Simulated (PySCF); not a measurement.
# NMR data sheet: C6H9FOSi

- Formula: C6H9FOSi
- SMILES: C[SiH](C)c1occc1F
- Point group of the computed structure: C1
- Degrees of unsaturation: 3
- Carbon signals: 5
- Proton signals: 4

Molfile (atoms numbered from 1):
```
C6H9FOSi
     RDKit          3D

 18 18  0  0  0  0  0  0  0  0999 V2000
   -1.9401    1.4762   -0.0061 C   0  0  0  0  0  0  0  0  0  0  0  0
   -1.1068   -0.1237    0.5959 Si  0  0  0  0  0  4  0  0  0  0  0  0
   -1.7363   -1.6435   -0.3484 C   0  0  0  0  0  0  0  0  0  0  0  0
    0.7417    0.0482    0.2724 C   0  0  0  0  0  0  0  0  0  0  0  0
    1.4140    1.0603    0.8720 O   0  0  0  0  0  0  0  0  0  0  0  0
    2.6999    0.9930    0.5066 C   0  0  0  0  0  0  0  0  0  0  0  0
    2.9160   -0.0540   -0.3368 C   0  0  0  0  0  0  0  0  0  0  0  0
    1.6458   -0.6542   -0.4785 C   0  0  0  0  0  0  0  0  0  0  0  0
    1.3746   -1.7313   -1.2268 F   0  0  0  0  0  0  0  0  0  0  0  0
   -3.0024    1.4755    0.2179 H   0  0  0  0  0  0  0  0  0  0  0  0
   -1.8304    1.6038   -1.0800 H   0  0  0  0  0  0  0  0  0  0  0  0
   -1.5025    2.3465    0.4740 H   0  0  0  0  0  0  0  0  0  0  0  0
   -1.2836   -0.2844    2.0493 H   0  0  0  0  0  0  0  0  0  0  0  0
   -2.8023   -1.7845   -0.1988 H   0  0  0  0  0  0  0  0  0  0  0  0
   -1.5614   -1.5494   -1.4164 H   0  0  0  0  0  0  0  0  0  0  0  0
   -1.2339   -2.5476   -0.0185 H   0  0  0  0  0  0  0  0  0  0  0  0
    3.3650    1.7344    0.9035 H   0  0  0  0  0  0  0  0  0  0  0  0
    3.8340   -0.3590   -0.7930 H   0  0  0  0  0  0  0  0  0  0  0  0
  1  2  1  0
  2  3  1  0
  2  4  1  0
  4  5  1  0
  5  6  1  0
  6  7  2  0
  7  8  1  0
  8  9  1  0
  8  4  2  0
  1 10  1  0
  1 11  1  0
  1 12  1  0
  2 13  1  0
  3 14  1  0
  3 15  1  0
  3 16  1  0
  6 17  1  0
  7 18  1  0
M  END
```

Non-relativistic Hamiltonian, one conformer, rapidly exchanging positions averaged, isolated molecule. NMR shieldings at PBE0/pcSseg-1/GIAO; GFN2-xTB structure; PySCF 2.14.

References, each an isolated molecule treated in the same way: TMS for 1H and 13C and 29Si; 19F vs CFCl3; H2O for 17O.

| carbon | δC, type | δH (multiplicity) | HMBC from (2–3 bonds) | span of the C tensor (ppm) |
| --- | --- | --- | --- | --- |
| C1/C3 | -3.8, CH3 | 0.38 (d) | H13, H10/H11/H12/H14/H15/H16 | 7 |
| C4 | 143.8, C | – | H17, H18, H13, H10/H11/H12/H14/H15/H16 | 136 |
| C6 | 150.7, CH | 7.53 (m) | H18 | 148 |
| C7 | 108.6, CH | 6.49 (m) | H17 | 157 |
| C8 | 174.0, C | – | H17, H18, H13 | 120 |

Other nuclei:
| atoms | nucleus | environment | δ (ppm) | σ (ppm) |
| --- | --- | --- | --- | --- |
| H13 | 1H | hydrogen on a silicon bonded to 3 C | 4.96 | 26.76 |
| F9 | 19F | aryl fluorine | -173.0 | 343.9 |
| Si2 | 29Si | silicon bonded to 3 C, H | -34.7 | 383.9 |
| O5 | 17O | aromatic ring oxygen | 288.7 | 47.3 |

- Carbon types of the structure: 2 × C, 2 × CH, 2 × CH3, leaving 1 H on heteroatoms.
- δC 174.0: aromatic carbon bearing fluorine; the electronegative substituent deshields the carbon that carries it.
- δC 150.7: aromatic CH next to the ring oxygen.
- δC 143.8: substituted aromatic carbon next to the ring oxygen.
- δC 108.6: aromatic CH.
- δH 7.53: hydrogen on an aromatic CH next to the ring oxygen; the ring current deshields protons in the ring plane.

Splittings by 19F in the carbon and heteronuclear signals aren't shown, as no couplings were computed. Shifts are as computed. Against solution values, carbons near 30 ppm lie about +3 ppm off and those near 130 ppm about +5 ppm. Of 1211 compounds with measured shifts, 218 miss one by over three times the rms of a fit or turn the order of signals round; such compounds aren't used in these exercises. Unscaled 19F shifts against computed CFCl3 carry errors that often reach 10 to 50 ppm. Unscaled 17O shifts of doubly bonded oxygen tend to come out too high, by tens of ppm or more. Experimental scales use liquid or dissolved standards, which lie at an offset from isolated H2O (liquid H2O: subtract about 36 ppm). No couplings were computed; multiplicities are counted from neighbouring protons, with m where these are inequivalent, close in shift, in a saturated or five-membered ring or joined by F or P, and br s for small geminal =CH2 splittings.

Cost: the PBE0/pcSseg-1 NMR shielding run behind this (18 atoms in its input) took 99 s of wall time on one thread of Intel Xeon at 2.5 GHz, with a peak memory of 0.98 GiB. The host was shared with other jobs.
